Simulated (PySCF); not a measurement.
C₄H₁₂GaN₂, doublet, at a GFN2-xTB geometry (such geometries of metal compounds can be far from the true shape) (the spin is typed, not shown lowest); DF-SCAN/3-21G run with PySCF.

Here is a job for PySCF.
```python
from pyscf import gto, scf, dft

mol = gto.Mole()
mol.atom = '''
    Ga    0.89590189    0.10548845    0.33440783
    N    -0.66200964    1.42807987    0.24294360
    C    -1.30251085    1.68524822   -1.01851261
    C    -0.63519431    2.59250373    1.08628490
    H    -2.36262308    1.92521671   -0.86159213
    H    -0.85284730    2.52986840   -1.56042487
    H    -1.22821481    0.78549898   -1.63018555
    H    -0.17610479    3.46354824    0.59537265
    H    -1.65596360    2.87856579    1.37245088
    H    -0.07148901    2.36053732    1.99413563
    N    -0.03722909   -1.51041211   -0.50394418
    C    -1.27166070   -1.98834543    0.05766731
    C     0.76619158   -2.57707939   -1.03738836
    H    -1.89953451   -2.42706674   -0.72931742
    H    -1.11979711   -2.76213847    0.82410793
    H    -1.79681195   -1.14168237    0.50105228
    H     0.96338822   -3.37084913   -0.30150817
    H     0.26028899   -3.04290025   -1.89340582
    H     1.72046724   -2.16637750   -1.37863159
'''
mol.basis = '3-21g'
mol.spin = 1
mol.verbose = 5
mol.build()

mf = dft.UKS(mol)
mf.xc = 'scan'
mf = mf.density_fit(auxbasis='def2-universal-jkfit')
mf.kernel()
mf.analyze()
```

It wrote (shortened):

```
PySCF version 2.14.0

[INPUT] verbose = 5
[INPUT] max_memory = 4000
[INPUT] num. atoms = 19
[INPUT] num. electrons = 81
[INPUT] charge = 0
[INPUT] spin (= nelec alpha-beta = 2S) = 1
[INPUT] symmetry False subgroup None
[INPUT] Mole.unit = angstrom
[INPUT] Symbol           X                Y                Z      unit          X                Y                Z       unit  Magmom
[...]
[INPUT] ---------------- BASIS SET ----------------
[INPUT] l, kappa, [nprim/nctr], expnt,             c_1 c_2 ...
[INPUT] C
[...]
                                25.9109           0.358794
                                5.53335           0.700713
[...]
                                0.770545          1.21584
[...]
                                0.770545          0.860619
[...]
[INPUT] N
[...]
                                36.4851           0.352955
                                7.81449           0.706513
[...]
                                1.14915           1.22442
[...]
                                1.14915           0.858953
[...]
[INPUT] Ga
[...]
                                718.92054         0.373611
                                157.44592         0.684363
[...]
                                45.69171          0.092696
                                14.13297          0.962287
[...]
                                4.860842          -0.323188
                                1.549111          -0.864391
[...]
                                0.188399          1.128022
[...]
                                45.69171          0.573178
                                14.13297          0.449086
[...]
                                4.860842          0.483314
                                1.549111          0.59243
[...]
                                0.188399          0.988466
[...]
                                5.393166          0.511674
                                1.333883          0.589873
[INPUT] H
[...]
                                0.824547          0.904691
[...]
nuclear repulsion = 531.025887132106
number of shells = 64
number of NR pGTOs = 180
number of NR cGTOs = 100
basis = 3-21g
ecp = {}

******** <class 'pyscf.df.df_jk.DFUKS'> ********
method = DFUKS
initial guess = minao
damping factor = 0
level_shift factor = 0
DIIS = <class 'pyscf.scf.diis.CDIIS'>
diis_start_cycle = 1
diis_space = 8
diis_damp = 0
SCF conv_tol = 1e-09
SCF conv_tol_grad = None
SCF max_cycles = 50
direct_scf = False
number electrons alpha = 41  beta = 40
XC library pyscf.dft.libxc version 7.1.2
    S. Lehtola, C. Steigemann, M. J. T. Oliveira, and M. A. L. Marques,  SoftwareX 7, 1–5 (2018)
XC functionals = scan
    J. Sun, A. Ruzsinszky, and J. P. Perdew,  Phys. Rev. Lett. 115, 036402 (2015)
    J. Sun, A. Ruzsinszky, and J. P. Perdew,  Phys. Rev. Lett. 115, 036402 (2015)
radial grids:
    Treutler-Ahlrichs [JCP 102, 346 (1995); DOI:10.1063/1.469408] (M4) radial grids

becke partition: Becke, JCP 88, 2547 (1988); DOI:10.1063/1.454033
pruning grids: <function nwchem_prune>
grids dens level: 3
symmetrized grids: False
atomic radii adjust function: <function treutler_atomic_radii_adjust>
small_rho_cutoff = 0
Set gradient conv threshold to 3.16228e-05
atom Ga rad-grids = 90, ang-grids = [ 50  50  50  50  50  50  50  50  50  50  50  50  50  50  50  50  50  50
  50  50  50  50  50  50  50  50  50  50  86  86  86  86  86  86  86  86
  86  86  86  86  86  86  86 350 350 350 350 350 350 350 350 350 350 350
 434 434 434 434 434 434 434 434 434 434 434 434 434 434 434 434 434 434
 434 434 434 350 350 350 350 350 350 350 350 350 350 350 350 350 350 350]
atom N rad-grids = 75, ang-grids = [ 50  50  50  50  50  50  50  50  50  50  50  50  50  50  50  50  50  50
  50  50  50  50  50  86  86  86  86  86  86  86  86  86  86 266 266 266
 266 266 266 266 302 302 302 302 302 302 302 302 302 302 302 302 302 302
 302 302 302 302 302 302 266 266 266 266 266 266 266 266 266 266 266 266
 266 266 266]
[...]
converged SCF energy = -2183.07783556682  <S^2> = 0.75950521  2S+1 = 2.0094827
Total Energy =                       -2183.077835566820795
[...]
spin_pop of  3 C 3pz      -0.00000
spin_pop of  4 H 1s        0.02030
spin_pop of  4 H 2s        0.00002
spin_pop of  5 H 1s        0.01406
spin_pop of  5 H 2s        0.00001
spin_pop of  6 H 1s        0.00262
spin_pop of  6 H 2s        0.00051
spin_pop of  7 H 1s        0.01386
spin_pop of  7 H 2s       -0.00002
spin_pop of  8 H 1s        0.01643
spin_pop of  8 H 2s        0.00002
spin_pop of  9 H 1s        0.00101
spin_pop of  9 H 2s        0.00012
spin_pop of  10 N 1s       -0.00001
spin_pop of  10 N 2s        0.01147
spin_pop of  10 N 3s       -0.00007
spin_pop of  10 N 2px       0.08133
spin_pop of  10 N 2py       0.00684
spin_pop of  10 N 2pz       0.23658
spin_pop of  10 N 3px       0.00026
spin_pop of  10 N 3py      -0.00003
spin_pop of  10 N 3pz       0.00110
spin_pop of  11 C 1s       -0.00000
spin_pop of  11 C 2s       -0.00415
spin_pop of  11 C 3s        0.00001
spin_pop of  11 C 2px      -0.00358
spin_pop of  11 C 2py      -0.00321
spin_pop of  11 C 2pz      -0.00749
spin_pop of  11 C 3px       0.00005
spin_pop of  11 C 3py       0.00008
spin_pop of  11 C 3pz       0.00030
spin_pop of  12 C 1s       -0.00000
spin_pop of  12 C 2s       -0.00363
spin_pop of  12 C 3s        0.00002
spin_pop of  12 C 2px      -0.00468
spin_pop of  12 C 2py      -0.00670
spin_pop of  12 C 2pz      -0.00413
spin_pop of  12 C 3px       0.00016
spin_pop of  12 C 3py       0.00016
spin_pop of  12 C 3pz       0.00004
spin_pop of  13 H 1s        0.02036
spin_pop of  13 H 2s        0.00001
spin_pop of  14 H 1s        0.01418
spin_pop of  14 H 2s        0.00001
spin_pop of  15 H 1s        0.00266
spin_pop of  15 H 2s        0.00050
spin_pop of  16 H 1s        0.01383
spin_pop of  16 H 2s       -0.00002
spin_pop of  17 H 1s        0.01641
spin_pop of  17 H 2s        0.00002
spin_pop of  18 H 1s        0.00099
spin_pop of  18 H 2s        0.00013
 ** Mulliken Spin Density (per atom)  **
spin density of  0 Ga =      0.26124
spin density of  1 N =      0.33652
spin density of  2 C =     -0.01766
spin density of  3 C =     -0.01879
spin density of  4 H =      0.02032
spin density of  5 H =      0.01407
spin density of  6 H =      0.00313
spin density of  7 H =      0.01384
spin density of  8 H =      0.01645
spin density of  9 H =      0.00113
spin density of  10 N =      0.33745
spin density of  11 C =     -0.01800
spin density of  12 C =     -0.01876
spin density of  13 H =      0.02037
spin density of  14 H =      0.01419
spin density of  15 H =      0.00316
spin density of  16 H =      0.01381
spin density of  17 H =      0.01643
spin density of  18 H =      0.00111
 ** Mulliken pop alpha/beta on meta-lowdin orthogonal AOs **
 ** Mulliken pop       alpha | beta **
In total            41.00000 | 40.00000
 ** Mulliken atomic charges   ( Nelec_alpha | Nelec_beta ) **
charge of  0Ga =      0.16854  (    15.54635     15.28511 )
charge of  1N =     -0.28425  (     3.81039      3.47387 )
charge of  2C =     -0.19045  (     3.08639      3.10406 )
charge of  3C =     -0.18427  (     3.08274      3.10153 )
charge of  4H =      0.09591  (     0.46221      0.44189 )
charge of  5H =      0.08406  (     0.46501      0.45093 )
charge of  6H =      0.11107  (     0.44603      0.44290 )
charge of  7H =      0.08506  (     0.46439      0.45055 )
charge of  8H =      0.09634  (     0.46005      0.44360 )
charge of  9H =      0.10216  (     0.44948      0.44835 )
charge of  10N =     -0.28411  (     3.81078      3.47333 )
charge of  11C =     -0.19033  (     3.08616      3.10417 )
charge of  12C =     -0.18446  (     3.08285      3.10161 )
charge of  13H =      0.09602  (     0.46217      0.44180 )
charge of  14H =      0.08393  (     0.46513      0.45094 )
charge of  15H =      0.11106  (     0.44605      0.44289 )
charge of  16H =      0.08517  (     0.46432      0.45051 )
charge of  17H =      0.09634  (     0.46004      0.44361 )
charge of  18H =      0.10221  (     0.44945      0.44834 )
Dipole moment(X, Y, Z, Debye): -1.31784, -0.15597, -0.49201
```
